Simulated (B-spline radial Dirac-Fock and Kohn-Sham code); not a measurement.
EELS cross sections of the Og N7 edge

System: the Og atom, [Rn] 5f14 6d10 7s2 7p6 (predicted ground configuration). The computed values come from a radial atomic solver: the first Born approximation with generalised oscillator strengths from a Dirac-Hartree-Slater potential (longitudinal and transverse terms; continuum final states only, so no white lines or fine structure). The edge is taken at 1286.1 eV (orbital energy of the model).

Edge shape dσ/dE in barn per eV:

| E − edge (eV) | 60 kV, 50 mrad | 100 kV, 5 mrad | 120 kV, 100 mrad |
| --- | --- | --- | --- |
| 1 | 0.416 | 0.0408 | 0.387 |
| 3 | 0.566 | 0.0499 | 0.600 |
| 6 | 1.05 | 0.0604 | 1.57 |
| 10 | 1.64 | 0.0714 | 2.78 |
| 15 | 1.56 | 0.0908 | 2.32 |
| 20 | 2.53 | 0.201 | 2.99 |
| 30 | 23.5 | 2.33 | 20.7 |
| 40 | 189 | 19.0 | 162 |
| 50 | 114 | 11.3 | 98.4 |
| 65 | 58.3 | 5.68 | 50.8 |
| 80 | 45.1 | 4.33 | 39.6 |
| 100 | 37.7 | 3.54 | 33.4 |
| 125 | 32.9 | 3.03 | 29.5 |
| 150 | 29.9 | 2.69 | 27.0 |
| 200 | 25.5 | 2.19 | 23.5 |
| 250 | 22.2 | 1.83 | 20.8 |
| 300 | 19.6 | 1.55 | 18.7 |

For the first setting the maximum lies 40 eV above the edge, a delayed edge: the centrifugal barrier keeps slow electrons of high angular momentum away from the core. The intensity 300 eV above the edge is 10 % of the maximum.
